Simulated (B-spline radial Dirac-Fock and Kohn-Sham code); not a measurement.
Level of theory: Dirac-Fock energy differences between relaxed states, corrected for Breit and QED terms; a B-spline atomic structure program. Free neutral atoms.

Question: Order these X-ray lines by photon energy, lowest first.
A. Bi Lγ2
B. Bi Lβ2
C. Ru Kα2
D. Tc Kα2
E. Pu Lγ3
F. Pb Lγ6

Answer: B (12974.6 eV), F (15178.5 eV), A (15580.8 eV), D (18249.0 eV), C (19148.8 eV), E (21982.8 eV).

Values without a named source are computed, but for edge energies of neutral atoms, which are taken from tables.
